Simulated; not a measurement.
`F[SiH](Cl)C(F)(F)F` + H₂ → `F[SiH2]Cl` + `FC(F)F` at 500 K and 1 bar (hydrogenolysis of the Si–C bond).

Isolated molecules relaxed with PBE0-D4/def2-TZVP; ΔE leaves out vibrations. CCSD(T)/CBS is the MP2 limit (def2-TZVPP, def2-QZVPP) plus CCSD(T) − MP2 in def2-TZVPP, frozen cores. This one scheme is used for every species.

```
             species  CCSD(T)/CBS energy (Eh)  H − E (kJ/mol)  S (J/(mol·K))
`F[SiH](Cl)C(F)(F)F`              -1186.79275           122.2          441.6
                  H₂                 -1.17544            41.0          145.5
         `F[SiH2]Cl`               -849.96195            83.3          315.2
            `FC(F)F`               -338.02896            90.5          290.1
```

H − E and S are ideal-gas, rigid-rotor, harmonic terms from PBE0-D4/def2-TZVP, for one conformer and one mirror image of each species. For small species the MP2-based limit differs from directly extrapolated CCSD(T) by up to some mEh (0.8 for H₂); such offsets cancel only in part. 1 Eh = 2625.50 kJ/mol, R = 8.31446 J/(mol·K).

Task: By hand: ΔE, ΔH, ΔS and ΔG.

Result: ΔE = (-849.96195) + (-338.02896) − (-1186.79275) − (-1.17544) = -0.02272 Eh = -59.7 kJ/mol. Δ(H − E) = 83.3 + 90.5 − 122.2 − 41.0 = 10.6, so ΔH = -49.1 kJ/mol. ΔS = 315.2 + 290.1 − 441.6 − 145.5 = 18.2 J/(mol·K). ΔG = -49.1 − 500 × (18.2)/1000 = -58.2 kJ/mol.

Task: By hand: the equilibrium constant, and the temperature at which ΔG would vanish if ΔH and ΔS stayed fixed.

Result: log₁₀ K = −ΔG/(RT ln 10) = 6.1. ΔH and −TΔS have one sign here, so there is no such temperature.

ΔH outweighs TΔS. A doubt of 5 kJ/mol in ΔE shifts log₁₀ K by 0.5 here. Other conformers and mirror images would add mixing entropy, several J/(mol·K) or more a flexible species. Modes under 60 cm⁻¹, often nearly free rotors, make the harmonic entropy too high. These are equilibria of isolated gas molecules and say nothing of rates. Largest T1 diagnostic: 0.012 (customary marks: 0.02 for closed shells, 0.045 for open ones).

Wall-clock times of runs on species here (2 to 8 atoms): PBE0-D4/def2-TZVPP single point (4 runs), 0.05 to 4.1 s each on 2 to 4 threads; PBE0-D4/def2-TZVP relaxation (4 runs), 0.15 to 44 s each on 2 to 4 threads; CCSD(T)/def2-QZVPP single point (3 runs), 0.15 to 44 s each on 2 to 4 threads, plus one NVIDIA H100 GPU for one of the runs; MP2/def2-QZVPP single point, 21 s on 4 threads. They ran on AMD EPYC 7R13 or Arm Neoverse V2 (where recorded). Some hosts and some GPUs were shared, so the times are rough. The program was a development build.
